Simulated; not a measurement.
**Energy profile**

The step: C₂H₇AlO₂ ([CH3][O][Al]([CH3])[OH]) → AlHO ([OH][Al]) + CH₂O ([CH2][O]) + CH₄; bonds formed: C2–H5; bonds broken: Al1–C2, Al1–O3, C4–H5 (atoms numbered as in the saddle structure below).

Al1  (-0.621, 0.627, 1.226)
C2  (1.506, -0.848, 0.130)
O3  (-1.216, 0.609, -0.451)
C4  (-0.549, 0.007, -1.419)
H5  (0.537, -0.467, -0.679)
O6  (-1.615, 1.450, 2.338)
H7  (1.986, -1.330, -0.726)
H8  (1.295, -1.594, 0.888)
H9  (2.165, -0.083, 0.525)
H10  (-0.985, -0.918, -1.807)
H11  (-0.065, 0.658, -2.152)
H12  (-2.439, 1.887, 2.127)
(Å)

Electronic energies by CCSD(T) at an estimated basis limit (MP2 extrapolated from triple and quadruple zeta, plus CCSD(T) − MP2 in triple zeta), on PBE0-D4/def2-TZVP structures; C₂H₇AlO₂, closed shell; no counterpoise correction. Computed with an electronic-structure code (basis: def2-TZVPP and def2-QZVPP); correlated methods freeze the cores. Extrapolation: Hartree–Fock as exp(−7.88 √X), correlation as X^−2.97.

(1) Give the profile in kcal/mol, counted from the start structure. (An estimate is asked for; the value comes from the calculation.)

No T1 diagnostic of these runs exceeds 0.021. The restricted Hartree–Fock reference is unstable towards an unrestricted one at one or more of these structures. A large double-excitation amplitude points to some diradical character; no triplet was computed.

Results:

(1) By the calculation:
```csv
point,kcal/mol
start structure,0.00
saddle,96.55
end structure,66.69
"separated: AlHO (linked as [OH][Al]; Al1, O6, H12; singlet) + CH₄ (C2, H5, H7, H8, H9; singlet) + CH₂O (linked as [CH2][O]; O3, C4, H10, H11; singlet)",71.34
```

For scale, one of the runs: CCSD(T)/def2-TZVPP, 264 basis functions, launched by `dft run in.yaml --threads 8 --pin off --events-out ev --progress --plain --max-ram 19148MiB`. The run took 110 s on 8 CPU threads of an Arm Neoverse V1 (shared host), with 6.5 GiB of host memory at its peak.
